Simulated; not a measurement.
Task: The mean radii <r> (bohr) of the occupied orbitals of an atom or ion are listed with their occupations. All-electron calculation, scalar-relativistic Kohn-Sham, PBE, spin-polarised, spherical densities, point nucleus. Program: a radial shooting solver on a logarithmic mesh with Libxc functionals.

orbital  occ.      <r>
1s down     1  0.01277
1s up       1  0.01277
2s up       1  0.05363
2s down     1  0.05363
2p up       3  0.05065
2p down     3  0.05065
3s up       1   0.1385
3s down     1   0.1385
3p up       3   0.1439
3p down     3   0.1439
3d up       5   0.1312
3d down     5   0.1312
4s up       1   0.2986
4s down     1   0.2986
4p up       3   0.3237
4p down     3   0.3238
4d up       5   0.3351
4d down     5   0.3351
4f up       7   0.3275
4f down     7   0.3274
5s up       1   0.6136
5s down     1   0.6119
5p up       3   0.6936
5p down     3   0.6912
5d up       5   0.8060
5d down     5   0.8033
6s up       1    1.337
6s down     1    1.352
6p up       3    1.657
6p down     3    1.696
5f up       7    1.203
7s up       1    3.435
7s down     1    3.538

Name the element and its charge. Open shells, if any, are filled with parallel spins first.

Result: Z = 96, curium, charge +1: Cm+ in [Rn] 5f7 7s2. The 1s radius gives Z: for a bare nucleus <r> = (2 gamma + 1)/(2Z) with gamma = sqrt(1 - (Z/c)^2), 0.01264 bohr for Z = 96, and screening makes it slightly larger (0.01277 here). The occupations add up to 95, and the charge is Z minus that.

Timing: the calculation behind this took 0.3 s on one thread (processor not recorded).
